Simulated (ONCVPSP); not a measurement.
# Which change was made? (Fr, ONCV)

ONCVPSP 4.0.1 input, shortened (lines: element, Z, core and valence counts, functional; n l f; lmax; l rc ep ncon nbas qcut; lloc lpopt rc5 dvloc0; l nproj debl; icmod fcfact rcfact), LDA (Perdew-Wang 92), scalar-relativistic:

```
  Fr 87.00   13    3  -001012      upf
    1    0    2.00
    2    0    2.00
    2    1    6.00
    3    0    2.00
    3    1    6.00
    3    2   10.00
    4    0    2.00
    4    1    6.00
    4    2   10.00
    4    3   14.00
    5    0    2.00
    5    1    6.00
    5    2   10.00
    6    0    2.00
    6    1    6.00
    7    0    1.00
    2
    0    2.90    0.00    4    8    5.30
    1    3.25    0.00    4    7    3.40
    2    2.50    0.12    3    6    4.50
    4    5    1.95    4.00
    0    2    3.80
    1    2    0.90
    2    1    1.70
    3    4.75    1.10
```

Cutoffs, loose and tight: the cutoffs (Ha) at which the residual kinetic energy of the hardest occupied pseudo-wave falls to 1 and 0.1 mHa per electron. They do not see the model core or the augmentation charge, which bear on the density cutoff. Test errors are all-electron minus pseudo excitation energies from the reference, over the configurations 6s2 6p6 7s0; 6s2 6p6 7s0.5; 6s2 6p6 7s0 7p1; 6s1 6p6 7s1; variants that change the core or the reference have their own tests.

The base gives: outcome: generated; cutoff, loose: 7.5 Ha; cutoff, tight: 9.2 Ha; bound ghosts: none; GHOST(+) flags above zero: s; largest test error (meV): -55.

(1) After one change the result is: outcome: generated; cutoff, loose: 7.5 Ha; cutoff, tight: 9.2 Ha; bound ghosts: none; GHOST(+) flags above zero: s; largest test error (meV): -85. Which change was it?
A. core correction Teter function, fcfact 1.1, rcfact 1.1
B. s: rc 3.88
C. core correction Teter function, fcfact 4.75, rcfact 1.62

Results:

(1) C. The others give: core correction Teter function, fcfact 1.1, rcfact 1.1 → outcome: generated; cutoff, loose: 7.5 Ha; cutoff, tight: 9.2 Ha; bound ghosts: none; GHOST(+) flags above zero: s; largest test error (meV): -43 | s: rc 3.88 → outcome: failed: ERROR pspot: first pseudo wave function has node, program will stop.

Cost: 4 timed runs behind this (1 unconverged or failed) lasted 0.32 to 4.8 s of wall time each, on one thread (processor not recorded).
